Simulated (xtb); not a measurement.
The aim was a calculation of C$_{6}$H$_{9}$FO$_{2}$ (SMILES C=C(F)C(=O)OC(C)C), singlet, at a GFN2-xTB geometry, atoms displaced at random by about 0.06 Å a coordinate with GFN2-xTB run with xtb.

Here is a job for xtb.
```
$ xtb mol.xyz --gfn 2 --chrg 0 --uhf 0 --opt --alpb chc3l --json

# file mol.xyz
18

C      3.12097006     0.03207004    -0.31982943
C      1.79946202    -0.53199480    -0.33585029
F      1.49829142    -1.69048003    -0.58801769
C      0.66823474     0.39506976     0.17367813
O      0.75795262     1.43854420     0.46767078
O     -0.58589172    -0.42681455     0.05135077
C     -1.69167118     0.37102887     0.57914419
C     -2.72259155    -0.73659702     0.97697256
C     -2.24801897     1.20019485    -0.71598302
H      3.97306163    -0.62262641    -0.75690898
H      3.30227125     1.06806957    -0.05357916
H     -1.45760514     1.09389043     1.24184877
H     -2.22066588    -1.27588280     1.75660569
H     -2.91831882    -1.30746467     0.10458532
H     -3.55636626    -0.26057111     1.21157268
H     -3.20513322     1.65991318    -0.39675044
H     -2.40720105     0.49214951    -1.53235260
H     -1.54585576     1.86080140    -0.97140952
```

Output, abridged:

```
   ID    Z sym.   atoms
    1    6 C      1, 2, 4, 7-9
    2    9 F      3
    3    8 O      5, 6
    4    1 H      10-18

           -------------------------------------------------
          |                Calculation Setup                |
           -------------------------------------------------

########################################################################
[ERROR] Program stopped due to fatal error
-2- Could not setup defaults
-1- solv_model_loadInternalParam: solvent: 'chc3l' is not parametrized
########################################################################
```

Question: Diagnose this run.

Answer: The solvent name is misspelt. The program stops before any SCF cycle: `-1- solv_model_loadInternalParam: solvent: 'chc3l' is not parametrized`. Mend: a solvent from the ALPB list, or none as in the mended run.
```diff
-$ xtb mol.xyz --gfn 2 --chrg 0 --uhf 0 --opt --alpb chc3l --json
+$ xtb mol.xyz --gfn 2 --chrg 0 --uhf 0 --opt --json
```
The mended run converges to -30.28504 Eh.
